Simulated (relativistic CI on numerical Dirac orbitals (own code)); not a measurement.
Computed by Dirac-Coulomb-Breit CI, KLI orbitals optimised for each configuration, model QED (radiative potential, 1s self-energy scaled to tabulated hydrogen-like ionisation energies), unscaled Slater integrals (own radial code, finite nucleus).

Configuration list (outside the closed core [Ne]): 3s2 3p5, 3s2 3p4 3d, 3s 3p6, 3s 3p5 3d, 3s 3p4 3d2, 3p6 3d, 3s2 3p3 3d 4p, 3s2 3p4 4s, 3s 3p4 3d 4s, 3p6 4s, 3s2 3p4 4p, 3p6 4p, 3s2 3p4 4d, 3s2 3p4 4f, 3s 3p5 4s, 3p5 3d 4p, 3s 3p5 4p, 3s 3p5 4d, 3s 3p5 4f, 3s2 3p4 5s, 3s2 3p4 5p, 3s2 3p3 4s 4p, 3s2 3p4 5d, 3s2 3p4 5f, 3s2 3p4 5g, 3s 3p4 4s2, 3s 3p5 5s, 3s 3p5 5p, 3s2 3p3 3d2, 3s2 3p2 3d3, 3s 3p3 3d3, 3s2 3p2 3d2 4s, 3s2 3p2 3d2 4p, 3s2 3p2 3d2 4d, 3p5 3d2, 3p4 3d3, 3p4 3d2 4s, 3p4 3d2 4p, 3p4 3d2 4d, 3s2 3p3 3d 4s, 3s 3p3 3d2 4s, 3s2 3p2 3d 4s2, 3s2 3p2 3d 4s 4p, 3s2 3p2 3d 4s 4d, 3p5 3d 4s, 3p4 3d 4s2, 3p4 3d 4s 4p, 3p4 3d 4s 4d, 3s2 3p3 4s2, 3s 3p3 3d 4s2, 3s2 3p2 4s2 4p, 3s2 3p2 4s2 4d, 3s2 3p3 4p2, 3s2 3p2 3d 4p2, 3s 3p3 3d 4p2, 3s2 3p2 4s 4p2, 3s2 3p2 4p3, 3s2 3p2 4p2 4d. Double excitations out of closed p, d and f shells are left out; levels of such configurations are missing from the list, as are those of other unlisted configurations, and high levels can miss mixing partners. These lack a partner that the ground configuration has and come out too high: 3s2 3p4 4f, 3s 3p5 4p, 3s 3p5 4d, 3s 3p5 4f, 3s2 3p4 5s.

At this charge energies of transitions that change n are usually good to better than 1 %, and those within a shell (Δn = 0) to a few per cent.

Outline of the computed level scheme of Ac LXXIII. Lowest level of each configuration: 3s2 3p5 2P°_3/2 at 0.00 eV; 3s2 3p4 3d 2D_3/2 at 300.10 eV; 3s2 3p3 3d2 4F°_3/2 at 619.20 eV; 3s2 3p2 3d3 4F_3/2 at 959.13 eV; 3s 3p6 2S_1/2 at 1120.95 eV.

Some strong electric-dipole decays among the lowest 45 levels: 3s 3p6 2S_1/2 → 3s2 3p5 2P°_3/2 (5.5e+12 s⁻¹); 3s2 3p4 3d 2D_5/2 → 3s2 3p5 2P°_3/2 (1.8e+12 s⁻¹); 3s2 3p3 3d2 2F°_7/2 → 3s2 3p4 3d 2D_5/2 (1.7e+12 s⁻¹); 3s2 3p3 3d2 2P°_3/2 → 3s2 3p4 3d 2P_3/2 (1.7e+12 s⁻¹); 3s2 3p3 3d2 2G°_9/2 → 3s2 3p4 3d 2F_7/2 (1.6e+12 s⁻¹); 3s2 3p3 3d2 2G°_7/2 → 3s2 3p4 3d 4D_5/2 (1.3e+12 s⁻¹); 3s2 3p4 3d 2P_3/2 → 3s2 3p5 2P°_3/2 (1.3e+12 s⁻¹); 3s2 3p3 3d2 2P°_1/2 → 3s2 3p4 3d 2D_3/2 (1.1e+12 s⁻¹).

LS names give the leading component of a level, which can be under half, so a name can repeat, a term be missing and a line seem to break the LS rules.

Cost: the run behind this took 12 s on one thread of Intel Xeon 6975P-C (Granite Rapids). The host was shared with other jobs.
